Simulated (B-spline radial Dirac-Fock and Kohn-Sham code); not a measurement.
**X-ray scattering factor of Fm⁶⁷⁺**

System: fermium as Fm⁶⁷⁺, [Ar] 3d10 4s2 4p3.

Input of the calculation (task.json; shells as n, l, electrons):

```json
{"items": [{
  "Z": 100,
  "q": 67,
  "cfg": [[1, 0, 2], [2, 0, 2], [2, 1, 6], [3, 0, 2], [3, 1, 6], [3, 2, 10], [4, 0, 2], [4, 1, 3]],
  "A": 257,
  "rrms": 5.8852,
  "do": ["scatter"],
  "s": [0.0, 0.05, 0.1, 0.15, 0.2, 0.25, 0.3, 0.35, 0.4, 0.45, 0.5, 0.6, 0.7, 0.8, 0.9, 1.0, 1.1, 1.2, 1.4, 1.6, 1.8, 2.0, 2.5, 3.0, 3.5, 4.0, 5.0, 6.0],
  "pz": [0, 0.1, 0.2, 0.3, 0.4, 0.5, 0.6, 0.8, 1.0, 1.2, 1.4, 1.6, 1.8, 2.0, 2.5, 3.0, 4.0, 5.0, 7.0, 10.0, 15.0, 20.0, 30.0, 40.0, 60.0, 100.0],
  "hv_scatter": [1000, 8047.8, 17479.3, 20000, 50000, 100000, 200000, 500000]
}]}
```

Command: `python xray_run.py task.json out`

Calculated with a radial finite-basis atomic code, using Dirac-Fock orbitals of the configuration average with a finite nucleus. f₀ is the Fourier transform of the spherical electron density, S the Waller-Hartree incoherent function, and s = sin θ/λ. The electron scattering factor follows from the Mott-Bethe formula f_e = 0.023934 Å⁻¹·(Z − f₀)/s².

```csv
s (Å⁻¹),f₀,S,f_e (Å)
0,33.000,0.000,–
0.05,32.986,0.014,641.561
0.1,32.946,0.057,160.488
0.15,32.878,0.128,71.400
0.2,32.784,0.226,40.219
0.25,32.663,0.351,25.786
0.3,32.517,0.501,17.946
0.35,32.346,0.676,13.218
0.4,32.150,0.873,10.149
0.45,31.932,1.092,8.045
0.5,31.691,1.331,6.540
0.6,31.146,1.861,4.578
0.7,30.525,2.448,3.394
0.8,29.838,3.078,2.624
0.9,29.096,3.737,2.095
1,28.309,4.414,1.716
1.1,27.489,5.098,1.434
1.2,26.645,5.780,1.219
1.4,24.924,7.114,0.917
1.6,23.213,8.386,0.718
1.8,21.563,9.583,0.579
2,20.007,10.705,0.479
2.5,16.604,13.208,0.319
3,13.860,15.352,0.229
3.5,11.632,17.217,0.173
4,9.815,18.875,0.135
5,7.242,21.708,0.089
6,5.806,23.959,0.063
```

f₀ starts at the number of electrons, 33, and has fallen to half at s ≈ 2.52 Å⁻¹. The sum of ⟨r²⟩ over the electrons is 0.7385 bohr². For an ion f_e diverges as s goes to zero, because of the net charge.
